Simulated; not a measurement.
Species: the californium ion Cf38+. Configuration: [Kr] 4d10 4f14. Calculated with a radial shooting solver on a logarithmic mesh with Libxc functionals: Dirac Kohn-Sham, exchange-only PBE, spin-unpolarised, spherical densities, finite nucleus; Fermi nuclear charge, rms radius 5.84 fm (estimated from 0.836 A^(1/3) + 0.57 fm).

Radial electron density D(r) = 4 pi r^2 rho(r):

r (bohr),D(r) (e/bohr)
0.001198,40.31
0.001523,53.06
0.001936,68.58
0.002461,86.66
0.003154,107.1
0.004009,126.9
0.005097,143.9
0.006479,155.0
0.008303,157.3
0.01056,151.0
0.01342,140.9
0.01706,136.5
0.02169,146.4
0.02779,170.3
0.03533,189.6
0.04491,185.5
0.05709,163.1
0.07316,156.0
0.093,177.5
0.1182,183.9
0.1503,146.8
0.1911,117.8
0.2448,129.8
0.3113,122.4
0.3957,70.79
0.503,22.69
0.6446,3.453
0.8195,0.2467
1.042,0.006460

D(r) has 4 maxima, at r = 0.00779, 0.0386, 0.109, 0.267 bohr, and minima at 0.0165, 0.0681, 0.196 bohr, inside which lie 2.11, 10.83, 30.69 electrons.

Time and hardware: the run behind this needed 0.12 s of wall time on one thread (processor not recorded).
